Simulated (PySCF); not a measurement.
# Finite-field polarisability of Cl²⁺ (chlorine, charge +2)

[Ne] 3s2 3p3, high-spin 4S determinant. Computed with PySCF 2.14 in aug-cc-pVTZ-DK (6s5p3d2f, 50 functions), with scalar relativity by spin-free X2C-1e. Frozen: [Ne]. Energy changes in a uniform field (μhartree):

| axis | F (au) | HF | MP2 | CCSD | CCSD(T) |
| --- | --- | --- | --- | --- | --- |
| x | 0.0058 | -99.343 | -95.853 | -95.586 | -95.484 |
| x | 0.0116 | -397.401 | -383.450 | -382.382 | -381.974 |

Q: Derive α along x at CCSD(T) from the two fields.

A: With ΔE = −αF²/2 − γF⁴/24, α = −(16 ΔE(F) − ΔE(2F))/(6F²) = 5.677 bohr³.

Q: And the mean polarisability at each level?

A: HF 5.906, MP2 5.699, CCSD 5.683, CCSD(T) 5.677 bohr³.
